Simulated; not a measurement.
Reactions of `C[O][GaH][SeH]`.

Gas-phase electronic energies from the program, PBE0-D4/def2-TZVP geometries. CCSD(T)/CBS is the MP2 limit (def2-TZVPP, def2-QZVPP) plus CCSD(T) − MP2 in def2-TZVPP, frozen cores. This one scheme is used for every species. Functionals use def2-TZVPP. Triplets are unrestricted, without spin–orbit coupling. For Ga, Ge, Se outer-core shells are correlated without core-valence functions, which leaves a few kJ/mol of doubt a bond. Scalar relativity is left out up to krypton. Each species was taken in one conformer, which may not be the lowest.

```tsv
reaction	CCSD(T)/CBS(def2) (kcal/mol)
`C[O][GaH][SeH]` + H₂S → `C[O][GaH][SH]` + H₂Se	?
`C[O][GaH][SeH]` + H–F → `[F][GaH][SeH]` + CH₃OH	-6.4
`C[O][GaH][SeH]` → `[CH2]` (triplet) + `[OH][GaH][SeH]`	89.6
`C[O][GaH][SeH]` + H₂O → `C[O][GaH][OH]` + H₂Se	?
`C[O][GaH][SeH]` + `CCl` → `Cl[CH2][GaH][SeH]` + CH₃OH	16.8
`C[O][GaH][SeH]` + H₂O → `[OH][GaH][SeH]` + CH₃OH	0.0
`C[O][GaH][SeH]` + `[OH][GeH3]` → `[OH][GeH2][SeH]` + `C[O][GaH2]`	?
`C[O][GaH][SeH]` + `O[SiH](O)[SiH3]` → `CO[SiH](O)[SiH3]` + `[OH][GaH][SeH]`	-1.3
`C[O][GaH][SeH]` → `[GaH2][SeH]` + `C=O`	39.6
`C[O][GaH][SeH]` + `[SeH][SiH]([SeH])[SeH]` → `[SeH][Si]([SeH])([SeH])[SeH]` + `C[O][GaH2]`	10.4
```

(1) Fill in the missing values. (An estimate is asked.)

Largest T1 diagnostic: 0.015, for `C=O`.

## Answers

(1) Computed: `C[O][GaH][SeH]` + H₂S → `C[O][GaH][SH]` + H₂Se: +3.1 kcal/mol; `C[O][GaH][SeH]` + H₂O → `C[O][GaH][OH]` + H₂Se: +11.3 kcal/mol; `C[O][GaH][SeH]` + `[OH][GeH3]` → `[OH][GeH2][SeH]` + `C[O][GaH2]`: +9.8 kcal/mol.

Wall times of runs on species here (2 to 13 atoms): PBE0-D4/def2-TZVPP single point (22 runs), 0.15 to 8 s each on 2 to 4 threads, plus one NVIDIA H100 GPU for one of the runs; PBE0-D4/def2-TZVP vibrational analysis (20 runs), 0.8 s to 4.1 min each on 2 to 4 threads, plus one NVIDIA H100 GPU for 3 of the runs. They ran on various AMD EPYC, Arm Neoverse and Intel Xeon processors (where recorded). Some hosts and some GPUs were shared, and the program was a development build.
